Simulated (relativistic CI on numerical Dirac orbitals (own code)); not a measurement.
Method of calculation: Dirac-Coulomb-Breit CI, separate exchange-only KLI orbitals for each configuration, model QED, unscaled Slater integrals (own radial code, finite nucleus).

CI space (outside the closed core [Kr] 4d10): 4f14.5s2, 4f14.5s.5p, 4f14.5s.5d, 4f13.5s2.5p, 4f14.5s.5f, 4f14.5p.5d, 4f14.5s.5g, 4f13.5s2.5d, 4f14.5s.6s, 4f14.5s.6p, 4f14.5p.5g, 4f14.5d.5f, 4f13.5s2.5f, 4f13.5s2.6s, 4f14.5s.6d, 4f13.5s2.6p, 4f14.5p2, 4f13.5p3, 4f13.5p2.5d, 4f14.5d2, 4f13.5p.5d2, 4f13.5d3, 4f14.5f2, 4f13.5p.5f2, 4f13.5d.5f2, 4f14.5p.5f, 4f13.5p2.5f, 4f13.5p.5d.5f, 4f14.5g2, 4f13.5p.5g2, 4f13.5d.5g2, 4f14.5d.5g, 4f13.5p.5d.5g, 4f13.5d2.5g. Double excitations out of closed p, d and f shells are left out; levels of such configurations are missing from the list, as are those of other unlisted configurations, and high levels can miss mixing partners. These lack a partner that the ground configuration has and come out too high: 4f13.5s2.6s, 4f13.5s2.6p, 4f13.5s2.5f.

At this charge energies of transitions that change n are usually good to better than 1 %, and those within a shell (Δn = 0) to a few per cent.

Outline of the computed level scheme of Ra XXVII. Lowest level of each configuration: 4f14.5s2 1S_0 at 0.000 eV; 4f14.5s.5p 3P°_0 at 52.320 eV; 4f14.5p2 3P_0 at 119.608 eV; 4f13.5s2.5p 3D_3 at 149.948 eV; 4f14.5s.5d 3D_1 at 202.020 eV; 4f14.5p.5d 3F°_2 at 258.200 eV; 4f13.5s2.5d 3P°_2 at 299.050 eV.

Some strong electric-dipole decays among the lowest 45 levels: 4f13.5s2.5d 1P°_1 → 4f14.5s2 1S_0 (1.2e+12 s⁻¹); 4f14.5p.5d 3D°_1 → 4f14.5p2 3P_0 (7.2e+11 s⁻¹); 4f13.5s2.5d 3H°_5 → 4f13.5s2.5p 3G_4 (5.9e+11 s⁻¹); 4f13.5s2.5d 3P°_2 → 4f13.5s2.5p 3D_3 (5.9e+11 s⁻¹); 4f13.5s2.5d 3H°_4 → 4f13.5s2.5p 3G_3 (5.8e+11 s⁻¹); 4f14.5s.5d 3D_2 → 4f14.5s.5p 3P°_1 (5.8e+11 s⁻¹); 4f14.5p2 3P_2 → 4f14.5s.5p 1P°_1 (5.1e+11 s⁻¹); 4f14.5p.5d 3F°_3 → 4f14.5p2 1D_2 (4.7e+11 s⁻¹).

LS names give the leading component of a level, which can be under half, so a name can repeat, a term be missing and a line seem to break the LS rules.

Run time: the run behind this took 18 s (wall time) on one thread of Arm Neoverse V2. The host was shared, so the time is rough.
